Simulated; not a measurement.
Which isomer of H6InNSi gives these data?

These gas-phase data were calculated for one isomer of H6InNSi at PBE0-D3(BJ)/def2-SVP (harmonic, unscaled wavenumbers; equilibrium rotational constants with average atomic masses):

| Item | Value |
| --- | --- |
| rotational constants | 24.13, 1.58, 1.509 GHz |
| all wavenumbers above 1500 cm⁻¹ | 3613, 2227, 2197, 2184, 1840, 1823 |

Candidates:

(1) `[NH2][InH][SiH3]`, a singlet
(2) `N[SiH2][InH2]`, a singlet
(3) `[SiH3][NH][InH2]`, a singlet

Question: Which candidate do the data belong to?

Answer: Candidate (3). 1 mode lies between 3250 and 3800 cm⁻¹, one for each N–H bond, while (1) has 2, (2) has 2.

The same quantities for all candidates:

```
     rotational constants (GHz)               wavenumbers above 1500 cm⁻¹  E above the lowest, PBE0-D3(BJ)/def2-SVP (kcal/mol)
(1)         9.912, 2.338, 1.934  3723, 3609, 2221, 2218, 2207, 1796, 1511                                                  3.3
(2)         14.02, 1.746, 1.589  3696, 3595, 2205, 2131, 1768, 1753, 1549                                                  1.0
(3)          24.13, 1.58, 1.509        3613, 2227, 2197, 2184, 1840, 1823                                                  0.0
```

Each candidate is one conformer. Atoms past krypton carry core potentials. Programs: an electronic-structure code.

Timing: 6 timed runs behind this (inputs of 9 atoms) needed 22 to 83 s of wall time each (median 56 s), on 2 threads of Arm Neoverse V2. Launch command: `dft run input.yaml --threads 2 --pin off --max-ram 4350MiB --events-out events.jsonl --progress --plain --runs-dir runs`. The hosts were shared with other jobs. The program was a development build.
